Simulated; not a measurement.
Basis sets compared for SnH2Me(nBu) (C5H14Sn). Charge 0, multiplicity 1. Geometry r2SCAN-D4/def2-SVP. The program on 4 threads of Arm Neoverse V2 on a shared host; times are rough, and most runs start from earlier orbitals.

```xyz
20

C     0.2974   -0.1427    3.7181
C     0.0790    0.2099    0.1818
C    -0.7697    0.0924   -1.0851
C    -0.0866    0.6198   -2.3537
C     1.1671   -0.1493   -2.7570
Sn   -0.9451   -0.4488    1.9784
H    -2.4115    0.4394    2.1487
H    -1.3384   -2.1196    1.8327
H    -0.2361   -0.4506    4.6290
H     0.5644    0.9207    3.8070
H     1.2207   -0.7341    3.6319
H     0.3904    1.2572    0.3472
H     1.0047   -0.3855    0.1045
H    -1.0551   -0.9649   -1.2473
H    -1.7197    0.6398   -0.9461
H    -0.8155    0.5891   -3.1835
H     0.1626    1.6879   -2.2096
H     1.5857    0.2337   -3.7009
H     1.9590   -0.0735   -1.9947
H     0.9468   -1.2208   -2.9012
```

In the def2 sets Sn takes a core potential; there is no spin–orbit coupling. Another isomer (singlet) lies 0.48 eV lower at PBE0-D4/def2-TZVP; other spin states weren't run for this one.

Binding counts from free atoms (C triplet, Sn triplet, H doublet) in the same basis, without a counterpoise term.

```json
{"level": "PBE-D4/def2-SVP", "functions": "166", "energy (Eh)": "-412.7993", "HOMO (eV)": "-6.32", "LUMO (eV)": "0.21", "binding per atom (eV)": "3.83", "wall time": "1.9 s"}
{"level": "PBE0-D4/def2-SVP", "functions": "166", "energy (Eh)": "-412.8598", "HOMO (eV)": "-7.50", "LUMO (eV)": "1.00", "binding per atom (eV)": "3.81", "wall time": "2.6 s"}
```

Q: Estimate the rows for PBE-D4/def2-TZVP (with forces), PBE0-D4/def2-TZVP.

A: 
```json
{"level": "PBE-D4/def2-TZVP (with forces)", "functions": "289", "energy (Eh)": "-413.0275", "HOMO (eV)": "-6.36", "LUMO (eV)": "-0.26", "binding per atom (eV)": "3.81", "wall time": "4.1 s"}
{"level": "PBE0-D4/def2-TZVP", "functions": "289", "energy (Eh)": "-413.0800", "HOMO (eV)": "-7.50", "LUMO (eV)": "0.47", "binding per atom (eV)": "3.78", "wall time": "6.5 s"}
```
